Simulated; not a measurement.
Steps of a relaxation of `[CH3][In-]([CH3])([Cl])[SeH2+]` with RKS PBE-D4/def2-SVP.

```sh
$ dft run in.yaml --threads 4 --pin off --events-out ev --progress --plain --max-ram 11315MiB
```

```yaml
crystal:
  periodic: [false, false, false]
  atoms:
    - {symbol: C, position_ang: [-1.419900, -1.091700, 0.943300]}
    - {symbol: In, position_ang: [-0.458200, 0.451500, -0.300700]}
    - {symbol: C, position_ang: [1.098100, -0.511000, -1.474800]}
    - {symbol: Cl, position_ang: [-1.948900, 1.475800, -1.783100]}
    - {symbol: Se, position_ang: [0.589000, 2.252600, 1.214600]}
    - {symbol: H, position_ang: [-1.150800, -0.915900, 1.986800]}
    - {symbol: H, position_ang: [-2.539200, -0.903100, 0.860500]}
    - {symbol: H, position_ang: [-1.160900, -2.043900, 0.564900]}
    - {symbol: H, position_ang: [1.342400, 0.103200, -2.329300]}
    - {symbol: H, position_ang: [0.806800, -1.530400, -1.729400]}
    - {symbol: H, position_ang: [2.039900, -0.579300, -0.822400]}
    - {symbol: H, position_ang: [0.909100, 1.202000, 2.313400]}
    - {symbol: H, position_ang: [1.913000, 2.055500, 0.570900]}
basis:
  gaussian: {orbitals: def2-SVP}
hamiltonian: {xc: pbe, dispersion: d4}
relax: {f_tol: 0.03, max_steps: 200}
```

Positions (Å) and forces (eV/Å) along the path, 11 of 22 steps:

```xyz
13
step=1 energy=-85219.6584 eV
C    -1.420   -1.092    0.943   -1.747    2.653    0.329
In   -0.458    0.452   -0.301   -0.474   -2.676   -0.768
C     1.098   -0.511   -1.475    1.454    0.486    1.697
Cl   -1.949    1.476   -1.783   -0.663    0.781   -0.498
Se    0.589    2.253    1.215    0.785    0.432    1.699
H    -1.151   -0.916    1.987    0.186   -0.348    0.568
H    -2.539   -0.903    0.861    0.843   -0.360    0.046
H    -1.161   -2.044    0.565    0.516   -1.611   -0.499
H     1.342    0.103   -2.329    0.201    0.244   -0.913
H     0.807   -1.530   -1.729   -0.282   -0.389   -0.263
H     2.040   -0.579   -0.822   -0.742   -0.030   -0.642
H     0.909    1.202    2.313   -0.171    0.800   -0.823
H     1.913    2.055    0.571    0.095    0.018    0.067
13
step=4 energy=-85220.5124 eV
C    -1.598   -1.083    1.052    0.138   -0.423   -0.097
In   -0.573    0.075   -0.505    0.017   -0.085   -0.006
C     1.271   -0.469   -1.563   -0.229   -0.318   -0.266
Cl   -1.993    1.612   -1.734    0.080   -0.076    0.070
Se    0.614    2.247    1.235   -0.031   -0.025   -0.063
H    -1.208   -0.846    2.067   -0.028   -0.030   -0.159
H    -2.688   -0.898    1.028   -0.008    0.060   -0.009
H    -1.416   -2.173    0.837   -0.073    0.503    0.153
H     1.485    0.226   -2.402   -0.055   -0.051    0.108
H     1.107   -1.500   -1.979    0.119    0.423    0.135
H     2.138   -0.507   -0.876    0.025    0.003    0.059
H     0.947    1.240    2.272    0.045   -0.001    0.064
H     1.934    2.041    0.584   -0.001    0.021    0.013
13
step=6 energy=-85220.5493 eV
C    -1.653   -1.107    1.057   -0.045   -0.005   -0.014
In   -0.567   -0.079   -0.525    0.098   -0.092    0.056
C     1.288   -0.480   -1.588   -0.003   -0.031   -0.072
Cl   -1.954    1.498   -1.729    0.020    0.015    0.025
Se    0.574    2.111    1.208   -0.100    0.196   -0.002
H    -1.213   -0.870    2.046    0.020    0.019   -0.002
H    -2.709   -0.778    1.041   -0.010   -0.013    0.010
H    -1.604   -2.203    0.905   -0.019    0.007   -0.014
H     1.475    0.329   -2.320    0.001    0.016    0.000
H     1.197   -1.439   -2.135    0.009    0.003   -0.011
H     2.144   -0.554   -0.889   -0.025    0.001    0.028
H     1.127    1.362    2.362    0.032   -0.091    0.044
H     1.917    2.177    0.581    0.022   -0.024   -0.047
13
step=8 energy=-85220.5652 eV
C    -1.660   -1.121    1.073   -0.091    0.024    0.063
In   -0.513   -0.137   -0.488   -0.025   -0.006    0.006
C     1.319   -0.503   -1.594    0.097    0.012    0.007
Cl   -1.877    1.480   -1.674   -0.004    0.023   -0.012
Se    0.497    2.153    1.205    0.160   -0.067    0.074
H    -1.167   -0.968    2.055   -0.035   -0.016   -0.045
H    -2.677   -0.676    1.096    0.120   -0.065    0.008
H    -1.735   -2.209    0.879   -0.011    0.039   -0.003
H     1.525    0.377   -2.233    0.010   -0.030    0.030
H     1.194   -1.393   -2.243   -0.001    0.003    0.015
H     2.171   -0.679   -0.904   -0.055    0.008   -0.060
H     1.129    1.405    2.336   -0.051    0.079   -0.119
H     1.813    2.235    0.508   -0.116   -0.004    0.037
13
step=11 energy=-85220.5776 eV
C    -1.668   -1.151    1.073   -0.066   -0.077    0.097
In   -0.507   -0.152   -0.470    0.003   -0.018    0.013
C     1.345   -0.523   -1.548    0.040   -0.003   -0.020
Cl   -1.833    1.499   -1.661    0.009    0.007    0.002
Se    0.431    2.170    1.198    0.151   -0.053    0.062
H    -1.087   -1.198    2.021   -0.093    0.000   -0.149
H    -2.607   -0.581    1.238    0.122   -0.085   -0.014
H    -1.917   -2.187    0.754    0.025    0.160    0.054
H     1.635    0.403   -2.086   -0.009   -0.055    0.027
H     1.180   -1.330   -2.292    0.014    0.041    0.035
H     2.158   -0.830   -0.859   -0.043    0.015   -0.036
H     1.232    1.513    2.279   -0.060    0.070   -0.123
H     1.658    2.333    0.366   -0.094   -0.003    0.052
13
step=13 energy=-85220.5880 eV
C    -1.685   -1.174    1.063   -0.106   -0.123    0.097
In   -0.495   -0.170   -0.452    0.021   -0.049    0.046
C     1.366   -0.543   -1.512    0.025    0.001   -0.034
Cl   -1.771    1.545   -1.613    0.008    0.020    0.005
Se    0.386    2.143    1.226    0.247    0.003   -0.009
H    -1.072   -1.368    1.973   -0.113    0.037   -0.175
H    -2.554   -0.531    1.325    0.144   -0.115   -0.042
H    -2.056   -2.148    0.668    0.053    0.188    0.088
H     1.685    0.393   -2.013   -0.010   -0.045    0.020
H     1.198   -1.319   -2.286    0.012    0.027    0.024
H     2.162   -0.890   -0.823   -0.036    0.014   -0.017
H     1.377    1.596    2.209   -0.097    0.067   -0.148
H     1.479    2.431    0.248   -0.149   -0.025    0.145
13
step=17 energy=-85220.6080 eV
C    -1.716   -1.223    1.041    0.002   -0.027    0.017
In   -0.450   -0.207   -0.399    0.014   -0.031    0.018
C     1.394   -0.590   -1.483    0.007   -0.003   -0.001
Cl   -1.662    1.617   -1.473   -0.017    0.037   -0.021
Se    0.362    2.142    1.264    0.114   -0.024    0.018
H    -1.121   -1.593    1.900   -0.009    0.014   -0.030
H    -2.485   -0.511    1.397   -0.003   -0.007    0.000
H    -2.217   -2.084    0.555    0.003    0.018    0.009
H     1.722    0.349   -1.969    0.002   -0.009    0.004
H     1.206   -1.351   -2.267    0.007    0.007    0.009
H     2.187   -0.961   -0.805   -0.012    0.003   -0.007
H     1.554    1.772    2.091   -0.062    0.036   -0.045
H     1.246    2.606    0.164   -0.047   -0.013    0.030
13
step=18 energy=-85220.6086 eV
C    -1.724   -1.216    1.044   -0.002    0.008    0.008
In   -0.442   -0.215   -0.393   -0.026    0.000   -0.022
C     1.401   -0.585   -1.479    0.016    0.001    0.000
Cl   -1.648    1.598   -1.500    0.000    0.008    0.017
Se    0.367    2.113    1.301    0.011   -0.022    0.008
H    -1.136   -1.583    1.908    0.001    0.001   -0.007
H    -2.488   -0.494    1.390    0.001   -0.010    0.003
H    -2.230   -2.074    0.562   -0.002   -0.003   -0.004
H     1.712    0.358   -1.969    0.009   -0.017    0.008
H     1.221   -1.350   -2.259    0.002    0.003    0.009
H     2.203   -0.942   -0.803   -0.006    0.004   -0.005
H     1.605    1.732    2.041    0.002    0.010    0.020
H     1.178    2.625    0.173   -0.006    0.019   -0.034
13
step=19 energy=-85220.6096 eV
C    -1.733   -1.226    1.036   -0.004    0.000   -0.003
In   -0.456   -0.228   -0.406    0.030    0.035    0.024
C     1.401   -0.590   -1.469    0.006   -0.026   -0.042
Cl   -1.641    1.621   -1.473   -0.014    0.008   -0.002
Se    0.384    2.096    1.295   -0.073   -0.020    0.065
H    -1.139   -1.600    1.893    0.007   -0.001   -0.004
H    -2.488   -0.500    1.393   -0.009   -0.011    0.000
H    -2.247   -2.081    0.555   -0.008    0.003    0.000
H     1.717    0.352   -1.956    0.001   -0.007    0.008
H     1.234   -1.357   -2.251    0.009    0.000   -0.003
H     2.195   -0.945   -0.784   -0.006    0.002    0.014
H     1.644    1.756    2.015    0.033    0.001    0.018
H     1.149    2.668    0.167    0.030    0.015   -0.075
13
step=21 energy=-85220.6120 eV
C    -1.735   -1.234    1.025    0.005   -0.037    0.005
In   -0.438   -0.221   -0.390    0.002   -0.017    0.014
C     1.411   -0.609   -1.460    0.006   -0.003   -0.004
Cl   -1.625    1.651   -1.420   -0.006    0.013   -0.012
Se    0.379    2.097    1.319    0.067    0.036   -0.041
H    -1.144   -1.675    1.853   -0.026    0.017   -0.032
H    -2.458   -0.499    1.428    0.008   -0.018   -0.004
H    -2.289   -2.042    0.507    0.014    0.030    0.024
H     1.757    0.331   -1.931   -0.001   -0.011    0.006
H     1.232   -1.362   -2.253   -0.002    0.008    0.006
H     2.189   -0.994   -0.771   -0.005    0.005   -0.007
H     1.695    1.839    1.980   -0.034    0.007   -0.028
H     1.046    2.683    0.128   -0.029   -0.030    0.072
13
step=22 energy=-85220.6123 eV
C    -1.735   -1.237    1.025    0.005   -0.015    0.005
In   -0.440   -0.220   -0.389   -0.003    0.003    0.002
C     1.408   -0.610   -1.461    0.007   -0.001    0.001
Cl   -1.627    1.649   -1.428    0.003    0.000    0.001
Se    0.382    2.108    1.318    0.018    0.005   -0.016
H    -1.144   -1.676    1.853   -0.013    0.008   -0.014
H    -2.460   -0.505    1.427    0.002   -0.010    0.000
H    -2.287   -2.047    0.508    0.008    0.016    0.008
H     1.755    0.330   -1.930   -0.001   -0.006    0.003
H     1.227   -1.361   -2.254   -0.003    0.004    0.003
H     2.186   -0.995   -0.773   -0.002    0.002   -0.004
H     1.692    1.842    1.984   -0.009   -0.001   -0.006
H     1.063    2.687    0.134   -0.012   -0.007    0.015
```

Hardware: 4 threads of an Arm Neoverse V1 on a shared host. Wall time 49 s, peak host memory 0.24 GiB.
